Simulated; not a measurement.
Consider the substitution at a C–B bond: `CBC[SiH2]C` + H–F → `C[SiH2]CF` + `BC`.

Gas-phase electronic energies from the program, PBE0-D4/def2-TZVP geometries. CCSD(T)/CBS adds triple-zeta CCSD(T) − MP2 to the extrapolated MP2 energy (def2 sets, frozen cores). This one scheme is used for every species. Functionals use def2-TZVPP. B3LYP here is the variant with VWN-RPA as its local correlation; programs differ in this. One conformer a species, not always the lowest.

`CBC[SiH2]C`:

```xyz
16

C     1.990    1.731    0.213
B     0.527    1.470    0.689
C    -0.053    0.057    0.902
Si   -0.826   -0.507   -0.729
C    -1.564   -2.217   -0.553
H     2.020    2.423   -0.635
H     2.564    0.836   -0.037
H     2.519    2.257    1.021
H    -0.193    2.419    0.858
H    -0.869    0.011    1.630
H     0.701   -0.704    1.134
H    -1.883    0.456   -1.146
H     0.217   -0.517   -1.794
H    -2.344   -2.226    0.212
H    -2.008   -2.545   -1.496
H    -0.799   -2.943   -0.268
```

H–F:

```xyz
2

F     0.323   -0.140   -0.295
H    -0.323    0.140    0.295
```

`C[SiH2]CF`:

```xyz
11

C    -0.022   -0.124   -1.577
Si    0.752   -0.025    0.118
C    -0.582    0.199    1.447
F    -1.507   -0.843    1.378
H     0.734   -0.299   -2.345
H    -0.547    0.802   -1.822
H    -0.743   -0.944   -1.614
H     1.525   -1.260    0.418
H     1.667    1.147    0.231
H    -1.125    1.141    1.312
H    -0.153    0.206    2.454
```

`BC`:

Cartesian coordinates in Å:
```
B 0.637 0.401 -0.454
C -0.475 -0.252 0.403
H 0.377 1.249 -1.260
H 1.773 0.026 -0.377
H -1.357 0.368 0.570
H -0.816 -1.096 -0.224
H -0.138 -0.697 1.341
```

CCSD(T)/CBS gives +1.50 eV.

(1) Another level gave +1.42 eV. Which?
A. MP2/def2-TZVPP
B. PBE-D4/def2-TZVPP
C. B2PLYP/def2-TZVPP
D. B3LYP/def2-TZVPP

Largest T1 diagnostic among the species: 0.011.

## Answers

(1) B. PBE-D4 1.42, MP2/def2-TZVPP 1.60, B2PLYP 1.33, B3LYP 1.21 eV.

From PBE to PBE0 (25 % exact exchange), in def2-TZVPP and without D4, ΔE moves by +0.05 eV. The D4 term adds +0.11 eV with B3LYP and +0.06 eV with PBE0; it sums over pairs of atoms, weighted by their polarisabilities, and B3LYP, whose exchange is more repulsive, gets the larger term. In def2-TZVPP, CCSD(T) changes the Hartree–Fock value by +0.35 eV (the triples alone add +0.04 eV) and MP2 changes it by +0.49 eV.

CCSD(T)/CBS has its own doubt, a few kJ/mol and more with outer-core shells, so smaller differences from it don't rank the levels.

Wall-clock times of runs on species here (2 to 16 atoms): PBE-D4/def2-TZVPP single point (4 runs), 0.2 to 3.5 s each on 2 to 4 threads; PBE0-D4/def2-TZVPP single point (4 runs), 0.15 to 3.8 s each on 2 to 4 threads; PBE0-D4/def2-TZVP relaxation (4 runs), 0.76 to 26 s each on 2 to 4 threads; PBE0-D4/def2-TZVP vibrational analysis (3 runs), 1.2 s to 3.1 min each on 2 threads; CCSD(T)/def2-TZVPP single point (4 runs), 0.25 s to 11 min each on 2 to 4 threads. They ran on AMD EPYC 7R13 or Arm Neoverse V1 (where recorded). Some hosts were shared with other jobs. The program was a development build.
